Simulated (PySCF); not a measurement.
A survey of 29Si NMR shifts

Theoretical values (PySCF 2.14): GIAO PBE0/pcSseg-1 shieldings, geometry: GFN2-xTB. No relativistic terms, isolated molecule, a single conformation, fast rotation and ring inversion assumed for equivalent nuclei.

Shieldings were converted by a linear fit to measured shifts: 29Si: δ = 279.94 − 0.822σ (rms 8.9 ppm, 72 shifts, 25.8 ppm with the 6 outliers that the fit left out vs TMS, solution or neat liquid). Occasional misses reach two or three times the rms, and more in compound classes unlike the fitted ones.

Problem. Give the 29Si shifts of `C#C[Si@@H](C#C[SiH3])OC`, `C=C(C)[SiH2]C[SiH3]`, `C#C[C@@H]1C(=O)[SiH2][C@@H]1[SiH3]`, `[SiH3]CC1=C[SiH2]C1`.

Solution. 
```
                                                   compound                                            environment  δ (ppm)
     [CH:1]#[C:2][Si@@H:3]([C:4]#[C:5][SiH3:6])[O:7][CH3:8]                       Si3: silicon bonded to 2 C, O, H    -62.3
     [CH:1]#[C:2][Si@@H:3]([C:4]#[C:5][SiH3:6])[O:7][CH3:8]                          Si6: silicon bonded to C, 3 H    -88.6
              [CH2:1]=[C:2]([CH3:3])[SiH2:4][CH2:5][SiH3:6]                        Si4: silicon bonded to 2 C, 2 H    -37.5
              [CH2:1]=[C:2]([CH3:3])[SiH2:4][CH2:5][SiH3:6]                          Si6: silicon bonded to C, 3 H    -69.3
[CH:1]#[C:2][C@@H:3]1[C:4](=[O:5])[SiH2:6][C@@H:7]1[SiH3:8]  Si6: silicon bonded to 2 C, 2 H, in a 4-membered ring    -15.0
[CH:1]#[C:2][C@@H:3]1[C:4](=[O:5])[SiH2:6][C@@H:7]1[SiH3:8]                          Si8: silicon bonded to C, 3 H    -66.1
               [SiH3:1][CH2:2][C:3]1=[CH:4][SiH2:5][CH2:6]1  Si5: silicon bonded to 2 C, 2 H, in a 4-membered ring    -52.8
               [SiH3:1][CH2:2][C:3]1=[CH:4][SiH2:5][CH2:6]1                          Si1: silicon bonded to C, 3 H    -64.4
```

Cost: 4 timed runs behind this (PBE0/pcSseg-1 NMR shielding; inputs of 16 to 18 atoms) needed 22 to 79 s of wall time each, on one thread of Arm Neoverse N1 or Intel Xeon at 2.5 GHz (where recorded). Some hosts were shared, so the times are rough.
